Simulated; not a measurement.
Neutral lutetium, 71 electrons, occupied as [Kr] 4d10 4f14 5s2 5p5 5d2 6s2 (not the ground configuration).

Method: non-relativistic Kohn-Sham, PBEsol, spin-polarised, spherical densities, point nucleus; open shells are filled with parallel spins first (spin-orbit coupling, left out, can overturn this in heavy ions); relativity is left out, which matters for an element this heavy; computed with a radial shooting solver on a logarithmic mesh with Libxc functionals.

Energy parts (hartree):
| part | energy |
|---|---|
| total | -13850.7493 |
| kinetic | 13846.6105 |
| electron-nucleus | -32983.4331 |
| Hartree | 5568.4557 |
| exchange-correlation | -282.3823 |

Orbitals (lengths in bohr, moments of r in powers of bohr; r(max) is where P^2 peaks):
[
 {"orbital": "1s up", "occ.": "1", "eigenvalue (hartree)": "-2147.944", "r(max)": "0.01416", "<r^2>": "0.0006091"},
 {"orbital": "1s down", "occ.": "1", "eigenvalue (hartree)": "-2147.941", "r(max)": "0.01416", "<r^2>": "0.0006091"},
 {"orbital": "2s up", "occ.": "1", "eigenvalue (hartree)": "-349.6093", "r(max)": "0.07727", "<r^2>": "0.009575"},
 {"orbital": "2s down", "occ.": "1", "eigenvalue (hartree)": "-349.6055", "r(max)": "0.07727", "<r^2>": "0.009575"},
 {"orbital": "2p up", "occ.": "3", "eigenvalue (hartree)": "-334.4671", "r(max)": "0.06002", "<r^2>": "0.007090"},
 {"orbital": "2p down", "occ.": "3", "eigenvalue (hartree)": "-334.4630", "r(max)": "0.06002", "<r^2>": "0.007090"},
 {"orbital": "3s up", "occ.": "1", "eigenvalue (hartree)": "-78.58819", "r(max)": "0.2131", "<r^2>": "0.06056"},
 {"orbital": "3s down", "occ.": "1", "eigenvalue (hartree)": "-78.58678", "r(max)": "0.2131", "<r^2>": "0.06056"},
 {"orbital": "3p up", "occ.": "3", "eigenvalue (hartree)": "-71.64192", "r(max)": "0.2010", "<r^2>": "0.05618"},
 {"orbital": "3p down", "occ.": "3", "eigenvalue (hartree)": "-71.64000", "r(max)": "0.2010", "<r^2>": "0.05618"},
 {"orbital": "3d up", "occ.": "5", "eigenvalue (hartree)": "-58.68538", "r(max)": "0.1590", "<r^2>": "0.04398"},
 {"orbital": "3d down", "occ.": "5", "eigenvalue (hartree)": "-58.68255", "r(max)": "0.1590", "<r^2>": "0.04398"},
 {"orbital": "4s up", "occ.": "1", "eigenvalue (hartree)": "-15.20588", "r(max)": "0.4818", "<r^2>": "0.3023"},
 {"orbital": "4s down", "occ.": "1", "eigenvalue (hartree)": "-15.20184", "r(max)": "0.4818", "<r^2>": "0.3022"},
 {"orbital": "4p up", "occ.": "3", "eigenvalue (hartree)": "-12.36363", "r(max)": "0.4839", "<r^2>": "0.3158"},
 {"orbital": "4p down", "occ.": "3", "eigenvalue (hartree)": "-12.35915", "r(max)": "0.4839", "<r^2>": "0.3156"},
 {"orbital": "4d up", "occ.": "5", "eigenvalue (hartree)": "-7.21639", "r(max)": "0.4832", "<r^2>": "0.3514"},
 {"orbital": "4d down", "occ.": "5", "eigenvalue (hartree)": "-7.21053", "r(max)": "0.4832", "<r^2>": "0.3508"},
 {"orbital": "5s up", "occ.": "1", "eigenvalue (hartree)": "-1.97367", "r(max)": "1.136", "<r^2>": "1.828"},
 {"orbital": "5s down", "occ.": "1", "eigenvalue (hartree)": "-1.91212", "r(max)": "1.131", "<r^2>": "1.813"},
 {"orbital": "5p up", "occ.": "3", "eigenvalue (hartree)": "-1.20632", "r(max)": "1.238", "<r^2>": "2.331"},
 {"orbital": "5p down", "occ.": "2", "eigenvalue (hartree)": "-1.13884", "r(max)": "1.231", "<r^2>": "2.319"},
 {"orbital": "4f up", "occ.": "7", "eigenvalue (hartree)": "-0.66436", "r(max)": "0.4609", "<r^2>": "0.6225"},
 {"orbital": "4f down", "occ.": "7", "eigenvalue (hartree)": "-0.64881", "r(max)": "0.4605", "<r^2>": "0.6053"},
 {"orbital": "6s up", "occ.": "1", "eigenvalue (hartree)": "-0.17078", "r(max)": "3.191", "<r^2>": "15.89"},
 {"orbital": "5d up", "occ.": "2", "eigenvalue (hartree)": "-0.15684", "r(max)": "1.701", "<r^2>": "6.735"},
 {"orbital": "6s down", "occ.": "1", "eigenvalue (hartree)": "-0.14388", "r(max)": "3.355", "<r^2>": "17.87"},
 {"orbital": "5d down", "occ.": "0", "eigenvalue (hartree)": "-0.09698", "r(max)": "1.717", "<r^2>": "8.386"},
 {"orbital": "6p up", "occ.": "0", "eigenvalue (hartree)": "-0.06003", "r(max)": "4.096", "<r^2>": "29.06"},
 {"orbital": "6p down", "occ.": "0", "eigenvalue (hartree)": "-0.04764", "r(max)": "4.357", "<r^2>": "34.22"}
]

The highest occupied level is 6s down at -3.915 eV. The density falls to 0.001 e/bohr^3 at r = 5.15 bohr. Spin moment in Bohr magnetons: 3. Virial ratio -V/T = 2.00030. Summed over all electrons, <r^2> = 78.07 bohr^2, which gives a Langevin (diamagnetic) susceptibility term of -61.8 x 10^-6 cm^3/mol. The spin density at the nucleus is -0.052 e/bohr^3 (1s -0.163, 2s -0.022, 3s 0.056, 4s 0.035, 5s -1.657, 6s 1.700).

Run time: the calculation behind this needed 0.3 s (wall time) on one thread (processor not recorded).
